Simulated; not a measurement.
Results of a calculation; reference values are marked as such.
Problem. The mean radii <r> (bohr) of the occupied orbitals of an atom or ion are listed with their occupations. Code: a radial shooting solver on a logarithmic mesh with Libxc functionals. Model: scalar-relativistic Kohn-Sham, Slater X-alpha with alpha = 0.739, spin-unpolarised, spherical densities, finite nucleus; Fermi nuclear charge, rms radius of each element as measured or else 0.836 A^(1/3) + 0.57 fm.

| orbital | occ. | <r> |
|---|---|---|
| 1s | 2 | 0.01457 |
| 2s | 2 | 0.06120 |
| 2p | 6 | 0.05637 |
| 3s | 2 | 0.1578 |
| 3p | 6 | 0.1610 |
| 3d | 10 | 0.1461 |
| 4s | 2 | 0.3437 |
| 4p | 6 | 0.3683 |
| 4d | 10 | 0.3836 |
| 4f | 14 | 0.3864 |
| 5s | 2 | 0.7297 |
| 5p | 6 | 0.8230 |
| 5d | 10 | 0.9912 |
| 6s | 2 | 1.659 |
| 6p | 6 | 2.048 |

Name the element and its charge.

Solution. Z = 88, radium, charge +2: Ra2+ in [Rn]. The 1s radius gives Z: for a bare nucleus <r> = (2 gamma + 1)/(2Z) with gamma = sqrt(1 - (Z/c)^2), 0.01439 bohr for Z = 88, and screening makes it slightly larger (0.01457 here). The occupations add up to 86, and the charge is Z minus that.

The run behind this took 0.22 s of wall time on one thread (processor not recorded).
